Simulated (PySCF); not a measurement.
C$_{3}$H$_{5}$, charge -1, singlet, at a GFN2-xTB geometry (in this run its highest filled SCF level lies above zero, so its values depend strongly on the basis, on diffuse functions most of all); PySCF with CASSCF(8,6)/6-31G.

This input is right and runs as meant.

The PySCF input:
```python
from pyscf import gto, scf, mcscf
import numpy

mol = gto.M(
    atom='''
C     1.24912922   -0.00081785   -0.14395728
C    -0.04376143    0.37678916    0.12723292
H     1.49612271   -0.99599889   -0.49512334
H     2.08355553    0.68163225   -0.01861477
H    -0.16401581    1.41218838    0.47686311
C    -1.20905778   -0.34420025    0.02745271
H    -2.17283379    0.08706025    0.27818432
H    -1.22068872   -1.37550835   -0.30567940
''',
    basis='6-31g',
    charge=-1,
    verbose=4,
)

mf = scf.RHF(mol)
mf.kernel()
mc = mcscf.CASSCF(mf, 6, 8)
mc.fix_spin_(ss=0.0)
mc.kernel()
occ = numpy.linalg.eigvalsh(mc.fcisolver.make_rdm1(mc.ci, mc.ncas, mc.nelecas))[::-1]
ss = mc.fcisolver.spin_square(mc.ci, mc.ncas, mc.nelecas)[0]
print('natural occupations', occ.round(4), ' <S^2>', round(ss, 4))
```

It converges to -116.39484 Eh.

Edit:
```diff
 mf.kernel()
-mc = mcscf.CASSCF(mf, 6, 8)
+mc = mcscf.CASSCF(mf, 38, 8)
 mc.fix_spin_(ss=0.0)
```

### Question
What does the program do after this edit?

### Answer
The active space reaches past the basis. The run stops with an error: `AssertionError`.

Edit:
```diff
 mc.fix_spin_(ss=0.0)
+mc.max_cycle_macro = 1
 mc.kernel()
```

### Question
Predict the outcome of the edited job.

### Answer
max_cycle_macro is too small. The run doesn't converge: `1-step CASSCF not converged,   1 macro ( 21 JK   4 micro) steps`.
